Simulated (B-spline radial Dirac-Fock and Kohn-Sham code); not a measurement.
## Cf: non-radiative channels of the L2 vacancy

System: the free californium atom, [Rn] 5f10 6d2 (an excited configuration).

Calculated with a radial finite-basis atomic code, using one-electron (LDA, Dirac) transition rates at Dirac-Fock energies. Kinetic energies are configuration averages from the vacuum level; the two-hole energies are estimated from single-hole states.

```
transition  kinetic energy (eV)  width (meV)  share (%)
   L2-L3M4                570.1         1330       23.6
   L2-L3M5                820.4          290        5.1
   L2-L3N2               3513.8          265        4.7
   L2-L3N3               3856.3         50.4        0.9
   L2-L3N4               4154.5          271        4.8
   L2-L3N5               4218.0         62.6        1.1
   L2-L3O2               4835.3         62.1        1.1
   L2-L3O4               5041.1         56.2        1.0
   L2-M1M2              11899.3          158        2.8
   L2-M2M2              12288.7          155        2.7
   L2-M2M3              13536.3          361        6.4
   L2-M2M4              14176.3          156        2.8
   L2-M2M5              14402.7          219        3.9
   L2-M3M4              15402.5          179        3.2
   L2-M4M4              16030.3          123        2.2
   L2-M4M5              16267.6          491        8.7
   L2-M2N1              16883.8         44.0        0.8
   L2-M2N2              17076.7         68.8        1.2
   L2-M2N3              17412.5         94.4        1.7
   L2-M2N5              17773.3         56.6        1.0
   L2-M3N2              18302.6         62.6        1.1
   L2-M4N4              19581.8         52.2        0.9
   L2-M4N5              19641.0          116        2.1
   L2-M5N4              19816.8         84.8        1.5
```

Coster-Kronig rates are the weakest part of this model and often come out 1.5 to 2.5 times too large. The listed channels hold 85 % of the non-radiative rate. Summed by principal shells, of 5.64 eV in all: LMM 34.1 %, LLM 28.7 %, LMN 15.4 %, LLN 12.5 %, LMO 3.4 %, LLO 2.7 %.
